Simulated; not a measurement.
The gradient vanishes at this geometry of GeO2 (point group C∞v).

```xyz
3

Ge     0.0000     0.0000    -1.5784
O      0.0000     0.0000     0.1389
O      0.0000     0.0000     1.4395
```
Charge 0, spin multiplicity 1.

**Question.** Is this stationary point a minimum or a saddle point for PBE/def2-TZVP, restricted as run? Give the evidence from the Hessian.

**Answer.** Minimum. Modes (cm⁻¹): 261, 261, 553, 1223. Another start of this set ends 54.5 kcal/mol lower at this level ([O]=[Ge]=[O]; D∞h). The multiplicity was held at 1; other spin states were not compared, and one may lie lower.
